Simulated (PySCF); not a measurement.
## Correlation energy of Ni (nickel, neutral)

[Ar] 3d7 4s2 5s1, high-spin 5F determinant (an excited configuration). All numbers are calculated (PySCF 2.14, the non-relativistic Hamiltonian (point nucleus), in dyall-av2z (16s12p7d2f, 101 functions)). Frozen: [Ar]; 10 electrons correlated; the 33 highest virtual orbitals of each spin left out.

```tsv
level	correlation energy (mhartree)
CCSD	-224.19
(T)	-5.32
CCSD(T)	-229.51
```

Diagnostics: T1 = 0.016, D1 = 0.0609, largest double amplitude 0.085.

The outer electron is Rydberg-like, and this basis confines it to a smaller radius and binds it less than a complete one would.

Cost of the coupled-cluster step: roughly 16 core-seconds, for 10 correlated electrons.

Iterations:

```
CC2 = 0
CCSD nocc = (np.int64(7), np.int64(3)), nmo = (59, 59)
frozen orbitals [[0, 1, 2, 3, 4, 5, 6, 7, 8, 68, 69, 70, 71, 72, 73, 74, 75, 76, 77, 78, 79, 80, 81, 82, 83, 84, 85, 86, 87, 88, 89, 90, 91, 92, 93, 94, 95, 96, 97, 98, 99, 100], [0, 1, 2, 3, 4, 5, 6, 7, 8, 68, 69, 70, 71, 72, 73, 74, 75, 76, 77, 78, 79, 80, 81, 82, 83, 84, 85, 86, 87, 88, 89, 90, 91, 92, 93, 94, 95, 96, 97, 98, 99, 100]]
max_cycle = 100
direct = 0
conv_tol = 1e-08
conv_tol_normt = 1e-06
diis_space = 8
diis_start_cycle = 0
Init t2, MP2 energy = -0.216622539735279
Init E_corr(UCCSD) = -0.21662253974139
cycle = 1  E_corr(UCCSD) = -0.218548151970357  dE = -0.00192561223  norm(t1,t2) = 0.0607464
cycle = 2  E_corr(UCCSD) = -0.222517141442397  dE = -0.00396898947  norm(t1,t2) = 0.0237876
cycle = 3  E_corr(UCCSD) = -0.223913272259724  dE = -0.00139613082  norm(t1,t2) = 0.0113339
cycle = 4  E_corr(UCCSD) = -0.224226380936281  dE = -0.000313108677  norm(t1,t2) = 0.00236935
cycle = 5  E_corr(UCCSD) = -0.224179943511386  dE = 4.64374249e-05  norm(t1,t2) = 0.00110374
cycle = 6  E_corr(UCCSD) = -0.224183099441658  dE = -3.15593027e-06  norm(t1,t2) = 0.000598171
cycle = 7  E_corr(UCCSD) = -0.224194596929999  dE = -1.14974883e-05  norm(t1,t2) = 0.000356163
cycle = 8  E_corr(UCCSD) = -0.224191533322453  dE = 3.06360755e-06  norm(t1,t2) = 0.00017953
cycle = 9  E_corr(UCCSD) = -0.224191260520194  dE = 2.72802259e-07  norm(t1,t2) = 6.84586e-05
cycle = 10  E_corr(UCCSD) = -0.224191350858712  dE = -9.03385172e-08  norm(t1,t2) = 2.7554e-05
cycle = 11  E_corr(UCCSD) = -0.224190819571703  dE = 5.31287009e-07  norm(t1,t2) = 1.19702e-05
cycle = 12  E_corr(UCCSD) = -0.224190949117063  dE = -1.29545361e-07  norm(t1,t2) = 6.15681e-06
cycle = 13  E_corr(UCCSD) = -0.224191023598202  dE = -7.44811385e-08  norm(t1,t2) = 2.76737e-06
cycle = 14  E_corr(UCCSD) = -0.224191056419245  dE = -3.28210434e-08  norm(t1,t2) = 1.39982e-06
cycle = 15  E_corr(UCCSD) = -0.224191051554738  dE = 4.86450752e-09  norm(t1,t2) = 7.16161e-07
UCCSD converged
E(UCCSD) = -1506.737176963132  E_corr = -0.2241910515547378
UCCSD(T) correction = -0.00532012826664007
```
